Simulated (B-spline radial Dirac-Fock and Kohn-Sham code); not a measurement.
**Compton profile of No⁹³⁺**

System: nobelium as No⁹³⁺ in the configuration [He] 2s2 2p5.

Input file task.json (cfg lists n, l and occupation; rrms is the nuclear radius in fm):

```json
{"items": [{
  "Z": 102,
  "q": 93,
  "cfg": [[1, 0, 2], [2, 0, 2], [2, 1, 5]],
  "A": 259,
  "rrms": 5.8989,
  "do": ["scatter"],
  "s": [0.0, 0.08, 0.09, 0.11, 0.14, 0.17, 0.21, 0.26, 0.32, 0.39, 0.49, 0.6, 0.73, 0.9, 1.11, 1.36, 1.68, 2.06, 2.54, 3.12, 3.84, 4.72, 5.8],
  "pz": [0, 0.1, 0.2, 0.3, 0.4, 0.5, 0.6, 0.8, 1.0, 1.2, 1.4, 1.6, 1.8, 2.0, 2.5, 3.0, 4.0, 5.0, 7.0, 10.0, 15.0, 20.0, 30.0, 40.0, 60.0, 100.0],
  "hv_scatter": [1000, 2000, 5000, 17479.3, 20000, 30000, 50000, 1000000]
}]}
```

Command: `python xray_run.py task.json out`

Level of theory: the impulse approximation on Dirac-Fock densities; a radial finite-basis atomic code. pz is in atomic units of momentum; subshell profiles are per electron, for a selection of subshells; open shells are spread over both j values by their weights.

```
 pz   J total   J 2s1/2   J 2p1/2   J 2p3/2
 10    0.1088    0.0180    0.0104    0.0129
 15   0.09821    0.0140    0.0102    0.0124
 20   0.08526   0.00997   0.00965    0.0113
 30   0.05864   0.00404   0.00784   0.00810
 40   0.03800   0.00142   0.00566   0.00494
 60   0.01685  0.000537   0.00244   0.00149
100  0.005217  0.000406  0.000450  0.000144
```

Question: What is the peak value J(0), and which subshell contributes most to it?

Answer: J(0) = 0.1180. The 2s1/2 subshell gives the largest part, 38 %.

Mean momentum ⟨p⟩ by subshell (a.u.): 1s1/2 139, 2s1/2 50.0, 2p1/2 63.9, 2p3/2 47.8.

Values without a named source are computed, but for edge energies of neutral atoms, which are taken from tables.
